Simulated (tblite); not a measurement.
C₅H₉F₂O₂ (doublet state).
Geometry (GFN2-xTB, Å), atoms numbered from 1 in this order:
```
atom  x, y, z in Å
C1     0.6320   -1.3117   -1.6184
C2     0.2751   -0.5702   -0.3399
C3    -1.2399   -0.4316   -0.1487
C4    -1.5472    0.6204    0.9414
O5    -0.7961    0.5403    2.0382
O6     0.8747    0.7459   -0.4175
C7     1.4072    1.1961    0.7268
F8     1.6633    2.5050    0.6078
F9     2.5971    0.6013    1.0186
H10    1.7087   -1.4361   -1.6901
H11    0.2904   -0.7429   -2.4787
H12    0.1603   -2.2900   -1.6221
H13    0.7008   -1.0898    0.5263
H14   -1.7050   -0.1149   -1.0820
H15   -1.6409   -1.4038    0.1387
H16   -1.5110    1.6410    0.5009
H17   -2.6050    0.5160    1.2615
H18    0.7268    1.0313    1.6258
```

All values are computed: GFN2-xTB (tblite) harmonic vibrations without scaling, gas phase. Errors from tens to a few hundred cm⁻¹ against measured bands are possible. One conformer, not necessarily the lowest. Open shells enter through the occupations alone, without spin polarisation, and single modes of such species can be off by tens of per cent.

Harmonic wavenumbers (cm⁻¹): 61.6, 78.1, 98.5, 158.9, 192.6, 216.1, 252.6, 275.2, 382.4, 411.5, 457.1, 518.4, 562.5, 623.6, 746.6, 886.5, 911.7, 951.9, 970.2, 983.2, 1061.9, 1071.7, 1093.0, 1103.6, 1121.4, 1152.0, 1170.6, 1198.6, 1246.1, 1267.4, 1283.7, 1313.4, 1326.7, 1330.0, 1363.8, 1398.5, 1450.0, 1468.3, 1485.8, 2364.2, 2693.5, 2755.6, 2923.1, 3001.5, 3005.0, 3053.2, 3054.7, 3057.4.

A = 1910, B = 1380, C = 970.6 MHz; mass 139.057 u (most abundant isotopes); point group C1, symmetry number 1; spin multiplicity 2.

**Question.** Zero-point energy?

**Answer.** ½Σν̃ = 29777 cm⁻¹ = 85.14 kcal/mol.

**Question.** Entropy at 298.15 K, 1 bar (ideal gas, RRHO, classical rotation)?

**Answer.** Translation 40.73, rotation 29.22, vibration 27.70, spin (R ln 2) 1.38: S = 99.0 cal/(mol K).

**Question.** And Cp and H(298.15 K) − H(0)?

**Answer.** Cp = 36.97 cal/(mol K), of which vibrations give 29.02 (their classical limit is 48 R = 95.4); H(298.15 K) − H(0) = 6.79 kcal/mol without the zero-point energy, 4.42 from vibrations.

**Question.** What must be added to the electronic energy to get the Gibbs energy at 298.15 K and 1 bar?

**Answer.** ZPE + [H(298.15 K) − H(0)] − T·S = 85.14 + 6.79 − 29.52 = 62.41 kcal/mol.

**Question.** Which modes carry the vibrational entropy at 298.15 K?

**Answer.** 61.6 cm⁻¹: 4.41; 78.1 cm⁻¹: 3.94; 98.5 cm⁻¹: 3.48; 158.9 cm⁻¹: 2.56; 192.6 cm⁻¹: 2.20; 216.1 cm⁻¹: 1.99 cal/(mol K); the other 42 give 9.11 together.

**Question.** Blend soft modes into free rotors: weight 1/[1 + (100 cm⁻¹/ν̃)⁴] for the oscillator and the rest for a rotor with moment μB/(μ + B), μ = h/(8π²ν), B = 10⁻⁴⁴ kg m². What vibrational entropy results?

**Answer.** 25.84 cal/(mol K) in place of 27.70, which changes −T·S at 298.15 K by +0.56 kcal/mol.

**Question.** How do the functions run with temperature in this model?

**Answer.** 
```tsv
T (K)	S (cal/(mol K))	Cp (cal/(mol K))	H − H(0) (kcal/mol)	G − H(0) (kcal/mol)	ln q(vib)
100	70.4	18.7	1.28	-5.76	1.47
200	86.2	27.8	3.61	-13.63	4.01
300	99.3	37.1	6.85	-22.92	6.53
500	122.6	55.0	16.15	-45.15	11.48
800	152.6	72.3	35.50	-86.58	18.62
1000	169.5	79.5	50.72	-118.83	23.06
```

q(vib) and H(0) count from the zero-point level.

Hindered rotation and anharmonicity are outside this model. Other conformers, if any are populated, would add a mixing term that is left out. The structure is chiral; the term R ln 2 for an equal mix with its mirror image is left out.

Time and hardware: the GFN2-xTB harmonic vibrations run behind this (18 atoms in its input) needed 0.99 s of wall time on one thread of AMD EPYC. The host was shared, so the time is rough.
